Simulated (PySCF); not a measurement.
Job file and geometry (Å, from PBE0-D3(BJ)/def2-SVP) of an NMR shielding run on Ga(TeMe2)Cl3 (C[Te](C)->[Ga]([Cl])([Cl])[Cl], C2H6Cl3GaTe), GIAO B3LYP/pcSseg-1 Ga:pcSseg-2 Te:def2-TZVP NMR shielding, core potentials past Kr, else non-relativistic, gas phase (PySCF 2.14.0, density-fitted response routines); density fitting, a coarse starting grid and PySCF grid level 2 are the driver's defaults:

```
$ OMP_NUM_THREADS=1 python probes_run.py task.json out

{"job": {"kind": "nmr", "xc": "B3LYP", "basis": {"default": "pcSseg-1", "Ga": "pcSseg-2", "Te": "def2-TZVP"}, "pop": false}, "charge": 0, "multiplicity": 1}
Ga     0.556771     0.803214    -1.838061
Te     0.641778     0.768927     0.866714
C      1.035526    -1.332184     1.012481
C     -1.492702     0.594606     0.951028
H      0.452311    -1.829990     0.226548
H      0.761717    -1.683395     2.014733
H      2.109597    -1.474548     0.836223
H     -1.782647    -0.215384     0.269106
H     -1.807784     0.399277     1.982767
H     -1.895470     1.548876     0.587194
Cl     2.603345     0.771117    -2.517026
Cl    -0.577729     2.621897    -2.157878
Cl    -0.574094    -1.024524    -2.211629
```

Question: Write the output of this run.

Answer: 
```
coarse grid: 59584 points
cycle   1  E = -3649.7091253530  dE = -3.811e+01  |g| = 4.010e+00  |ddm| = 2.828e+01
cycle   2  E = -3588.6954731394  dE =  6.101e+01  |g| = 1.291e+01  |ddm| = 2.437e+01
cycle   3  E = -3653.3033154328  dE = -6.461e+01  |g| = 1.345e+00  |ddm| = 2.244e+01
cycle   4  E = -3653.5646489177  dE = -2.613e-01  |g| = 7.539e-01  |ddm| = 1.801e+00
cycle   5  E = -3653.6635984271  dE = -9.895e-02  |g| = 1.707e-01  |ddm| = 7.501e-01
cycle   6  E = -3653.6676238048  dE = -4.025e-03  |g| = 1.295e-01  |ddm| = 2.473e-01
cycle   7  E = -3653.6702414095  dE = -2.618e-03  |g| = 2.555e-02  |ddm| = 1.008e-01
cycle   8  E = -3653.6703749638  dE = -1.336e-04  |g| = 6.032e-03  |ddm| = 3.384e-02
cycle   9  E = -3653.6703814501  dE = -6.486e-06  |g| = 1.578e-03  |ddm| = 6.258e-03
final grid: 117224 points
cycle  10  E = -3653.6702899302  dE = -2.882e-08  |g| = 1.898e-03  |ddm| = 3.620e-03
cycle  11  E = -3653.6702893835  dE =  5.466e-07  |g| = 2.732e-03  |ddm| = 3.428e-03
cycle  12  E = -3653.6702905468  dE = -1.163e-06  |g| = 4.106e-04  |ddm| = 1.887e-03
cycle  13  E = -3653.6702905681  dE = -2.126e-08  |g| = 2.605e-05  |ddm| = 2.582e-04
cycle  14  E = -3653.6702905682  dE = -1.346e-10  |g| = 8.933e-06  |ddm| = 3.309e-05
converged SCF energy = -3653.6702905682

GIAO shielding tensors (ppm)
atom      isotropic    diamagn.    paramagn.     s11        s22        s33       span
  0 Ga    1423.294    2643.732   -1220.438   1262.361   1481.517   1526.004    263.642
  1 Te         nan         nan         nan        nan        nan        nan        nan
  2 C      168.526     249.203     -80.677    153.564    166.381    185.633     32.069
  3 C      167.392     249.613     -82.222    151.868    165.081    185.225     33.357
  4 H       28.848      31.485      -2.637     21.060     30.547     34.938     13.878
  5 H       29.684      28.981       0.703     23.013     26.185     39.855     16.842
  6 H       29.826      29.017       0.809     23.883     26.407     39.189     15.306
  7 H       29.043      31.803      -2.760     22.133     30.058     34.937     12.804
  8 H       29.613      28.909       0.704     22.848     26.076     39.916     17.067
  9 H       29.514      29.533      -0.019     22.749     28.042     37.750     15.001
 10 Cl     872.257    1148.471    -276.214    785.172    806.833   1024.766    239.594
 11 Cl     871.497    1149.009    -277.511    780.293    816.222   1017.976    237.683
 12 Cl     908.255    1150.233    -241.979    826.334    869.336   1029.093    202.759
```

Question: Turn these shieldings into chemical shifts. δ = σ(ref) − σ, references computed at the same level: 71Ga (σ = 1798.95 ppm) vs [Ga(H2O)6]3+; TMS for 13C (σ = 179.24 ppm) and 1H (σ = 31.38 ppm); 35Cl (σ = 930.46 ppm) against HCl.

Answer: Averaging equivalent atoms: Ga 0: 376; C 2/3: 11.3; H 4/5/6/7/8/9: 1.96; Cl 10/11/12: 46 ppm. No reference was computed at this level for Te. 

Te is described by an effective core potential, so it has no shielding of its own here; spin–orbit effects on the atoms bonded to it, which can be large, are absent, and the values of these neighbours are rough. Relativistic effects, spin–orbit coupling among them, are left out; they matter for Ga and for the light atoms bonded to it. The averaged Cl atoms aren't alike in the static structure (σ from 871 to 908 ppm); the average presumes fast exchange among these sites.

Size and cost of the density-fitted run: 249 basis functions, 69 s wall time on 1 thread of an Intel Xeon Platinum 8259CL, shared host; peak memory 1.3 GiB.
